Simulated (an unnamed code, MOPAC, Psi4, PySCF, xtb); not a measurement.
Noncovalent pair: HF (SMILES F) (first 2 atoms) with H4OSi (SMILES O[SiH3]); geometry from B3LYP-D3(BJ)/def2-TZVP.
(charge 0, multiplicity 1):
| atom | x (Å) | y (Å) | z (Å) |
|---|---|---|---|
| F | 1.0115 | -1.0279 | 0.1895 |
| H | 0.8410 | -0.8343 | 1.0964 |
| O | 0.5100 | -0.4730 | 2.7155 |
| Si | -0.6932 | 0.5501 | 3.2630 |
| H | 1.0628 | -0.9301 | 3.3551 |
| H | -1.6641 | -0.1980 | 4.0922 |
| H | -1.3297 | 1.0743 | 2.0433 |
| H | -0.1070 | 1.6423 | 4.0714 |

```csv
level,interaction energy (kJ/mol),"minus MP2/CBS(aug-cc-pV(T+d)Z, aug-cc-pV(Q+d)Z) + ΔCCSD(T)/aug-cc-pV(D+d)Z",cost
GFN-FF,-32.4,2.8,-
PM3,-24.8,10.4,-
PM6,-11.6,23.6,-
GFN2-xTB,-39.2,-4.0,-
HF/3-21G (no counterpoise),-65.9,-30.6,-
HF/aug-cc-pV(D+d)Z,-29.1,6.1,-
HF/aug-cc-pV(T+d)Z,-30.2,5.1,-
SVWN5/def2-TZVPPD,-51.9,-16.7,×0.8
PBE/def2-TZVPPD,-34.5,0.7,×1
PBE-D3(BJ)/def2-TZVPPD,-37.1,-1.9,×1
PBE-D4/def2-TZVPPD,-36.7,-1.5,×1
BLYP/def2-TZVPPD,-30.2,5.1,×1
BLYP-D3(BJ)/def2-TZVPPD,-35.3,0.0,×1
BP86/6-31G* (no counterpoise),-37.4,-2.1,-
revPBE-D4/def2-TZVPPD,-31.6,3.6,×1
r2SCAN/def2-TZVPPD,-36.5,-1.2,×2
r2SCAN-D3(BJ)/def2-TZVPPD,-37.3,-2.1,×2
B97M-V/def2-TZVPPD,-34.1,1.1,×3
B3LYP/6-311+G** (no counterpoise),-42.8,-7.5,-
B3LYP-D3(BJ)/def2-TZVPPD,-38.0,-2.8,×1
B3LYP-D4/def2-TZVPPD,-37.2,-2.0,×1
PBE0/def2-TZVPPD,-35.9,-0.7,×1
PBE0-D4/def2-TZVPPD,-37.9,-2.6,×1
BHLYP-D4/def2-TZVPPD,-40.0,-4.8,×1
M06-2X/6-31G* (no counterpoise),-42.7,-7.5,-
CAM-B3LYP/def2-TZVPPD,-38.3,-3.1,×2
CAM-B3LYP-D4/def2-TZVPPD,-40.3,-5.1,×2
wB97X-V/def2-TZVPPD,-36.0,-0.8,×3
wB97M-V/def2-TZVPPD,-35.4,-0.2,×4
B2PLYP/def2-TZVPPD,-34.2,1.0,×3
B2PLYP-D3(BJ)/def2-TZVPPD,-36.2,-0.9,×3
B2PLYP-D4/def2-TZVPPD,-35.8,-0.6,×3
MP2/aug-cc-pV(D+d)Z,-30.7,4.5,-
MP2/aug-cc-pV(T+d)Z,-33.7,1.6,×1
MP2/aug-cc-pV(Q+d)Z,-34.8,0.5,×5
"MP2/CBS(aug-cc-pV(T+d)Z, aug-cc-pV(Q+d)Z)",-35.5,-0.2,×6
SCS-MP2/aug-cc-pV(D+d)Z,-28.1,7.1,-
SCS-MP2/aug-cc-pV(Q+d)Z,-32.1,3.2,-
"MP2/CBS(aug-cc-pV(T+d)Z, aug-cc-pV(Q+d)Z) + ΔCCSD(T)/aug-cc-pV(D+d)Z",-35.2,0.0,×10
SAPT0/jun-cc-pV(D+d)Z,-41.2,-6.0,-
```

 The comparison column counts from a level with limits of its own.

The rows run from -65.9 (HF/3-21G (no counterpoise)) to -11.6 kJ/mol (PM6). From aug-cc-pV(D+d)Z to aug-cc-pV(Q+d)Z MP2 changes by -4.1. The dispersion term adds -2.6 in PBE-D3(BJ), -2.2 in PBE-D4, -5.1 in BLYP-D3(BJ). The 10 functionals in def2-TZVPPD without D3 or D4 span 21.8, from SVWN5 to BLYP.

Monomers are frozen at their geometry in the pair; levels with a basis set take the counterpoise correction. Rows marked so take none.

Correlated levels freeze the cores. CBS(a, b) extrapolates the correlation energy as X⁻³ and adds the Hartree–Fock energy of set b. Rows in 3-21G, 6-311+G**, 6-31G* carry no dispersion term and start afresh at each structure (6-31G* with six Cartesian d functions). The state reached by PM3, PM6 isn't checked.

The values were computed with the unnamed code (Gaussian basis) for Hartree–Fock, density functionals and correlated methods; MOPAC for PM3, PM6 (differences of heats of formation); Psi4 for SAPT; PySCF for 3-21G rows, 6-311+G** rows, 6-31G* rows, the dispersion terms; xtb for the GFN methods.

Costs are rough ratios of core time to PBE/def2-TZVPPD (about 4 s over the structures, on one shared machine); a dash marks a level with no comparable run of its own.

The unnamed code is an electronic-structure program.
